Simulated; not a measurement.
`CC[N](C)[AlH2]` and `CC[N](C)[InH][Cl]` differ in one atom or group.

PBE0-D4/def2-TZVP geometries, multiplicity 1. Each molecule was computed in one conformer, which needn't be the lowest.

Elements past krypton have def2 core potentials.

```
                                        property  `CC[N](C)[AlH2]`
size of the dipole moment (B3LYP/def2-TZVPP) / D              1.25
            HOMO–LUMO gap (PBE0/def2-TZVPP) / eV              5.74
  size of the dipole moment (PBE/def2-TZVPP) / D              1.39
               LUMO energy (PBE/def2-TZVPP) / eV             -1.47
              LUMO energy (PBE0/def2-TZVPP) / eV             -0.73
             LUMO energy (B3LYP/def2-TZVPP) / eV             -0.93
```

(1) What does the change do to each property? (Estimate.)

Results:

(1) The calculation gave: 
```csv
property,`CC[N](C)[InH][Cl]`,shift
size of the dipole moment (B3LYP/def2-TZVPP) / D,3.01,1.76
HOMO–LUMO gap (PBE0/def2-TZVPP) / eV,5.14,-0.60
size of the dipole moment (PBE/def2-TZVPP) / D,3.00,1.61
LUMO energy (PBE/def2-TZVPP) / eV,-1.86,-0.39
LUMO energy (PBE0/def2-TZVPP) / eV,-1.19,-0.46
LUMO energy (B3LYP/def2-TZVPP) / eV,-1.45,-0.52
```

With PBE0 the HOMO rises by 0.14 eV and the LUMO falls by 0.46 eV, so the gap narrows by about 0.60 eV. PBE moves the HOMO by 0.13 eV and ωB97M-V by 0.16 eV. Dipoles are sizes alone; their direction can turn.

B3LYP here is the variant with VWN-RPA as its local correlation; programs differ in this.

Positive LUMOs are unbound, so they and the gaps depend on the basis.

Wall times of runs on species here (15 atoms): PBE0-D4/def2-TZVPP single point (2 runs), 2.8 to 12 s each on 2 to 4 threads, plus one NVIDIA H100 GPU for one of the runs; PBE0-D4/def2-TZVP vibrational analysis, 3 min on 4 threads. The processor was AMD EPYC 7R13 (where recorded). Some hosts and some GPUs were shared, and the program was a development build.
